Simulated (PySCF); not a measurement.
Excitations are Tamm–Dancoff values on a coarser integration grid. The basis has no diffuse functions, so Rydberg states are missing or too high.

Z-matrix (Å, degrees):
```
C
H 1 1.1137
H 1 1.1137 2 105.49
C 1 1.5304 2 109.31 3 -117.32
H 4 1.1139 1 109.32 2 -65.24
H 4 1.1139 5 105.47 1 117.34
C 1 1.5304 2 109.31 3 117.33
H 7 1.1139 1 109.32 2 65.22
H 7 1.1139 8 105.47 1 -117.34
C 4 1.5314 5 109.29 6 117.27
H 10 1.1129 4 109.11 5 65.53
H 10 1.1130 11 105.52 4 -116.98
C 10 1.5288 11 109.73 12 -118.04
H 13 1.1087 10 111.88 11 58.04
H 13 1.1102 14 107.59 10 122.56
H 13 1.1102 14 107.44 15 115.12
C 7 1.5314 8 109.29 9 -117.27
H 17 1.1129 7 109.11 8 -65.56
H 17 1.1130 18 105.52 7 116.98
C 17 1.5288 18 109.72 19 118.04
H 20 1.1087 17 111.88 18 -58.07
H 20 1.1102 21 107.59 17 -122.56
H 20 1.1102 21 107.44 22 -115.12
H 19 2.3229 17 143.82 18 -179.84
C 24 1.1130 19 143.28 17 -0.05
H 25 1.1129 24 105.52 19 179.90
C 25 1.5288 26 109.73 24 -118.04
H 27 1.1087 25 111.88 26 58.03
H 27 1.1102 28 107.44 25 -122.32
H 27 1.1102 28 107.59 29 -115.12
C 25 1.5314 26 109.11 24 116.98
H 31 1.1139 25 109.29 26 65.53
H 31 1.1139 32 105.47 25 -117.27
C 31 1.5304 32 109.32 33 -117.34
H 34 1.1137 31 109.31 32 -65.25
H 34 1.1137 35 105.49 31 117.32
C 34 1.5304 35 109.31 36 117.33
H 37 1.1139 34 109.32 35 65.23
H 37 1.1139 38 105.47 34 -117.34
C 37 1.5314 38 109.29 39 -117.27
H 40 1.1129 37 109.11 38 -65.56
H 40 1.1130 41 105.52 37 116.98
C 40 1.5288 41 109.72 42 118.04
H 43 1.1087 40 111.88 41 -58.06
H 43 1.1102 44 107.44 40 122.32
H 43 1.1102 44 107.59 45 115.12
```
Charge 0, spin multiplicity 1.

Estimate the S1 excitation (TDA), S1–T1 gap (TDA), total energy, T1 excitation (TDA) and HOMO–LUMO gap that PySCF 2.14.0 with CAM-B3LYP-D3(BJ)/def2-SVP // PBE-D3(BJ)/def2-SVP returns for this input.


```yaml
S1 excitation (TDA): 9.00 eV
S1–T1 gap (TDA): 0.32 eV
total_energy: -552.0622 Ha
T1 excitation (TDA): 8.67 eV
HOMO–LUMO gap: 12.06 eV
```
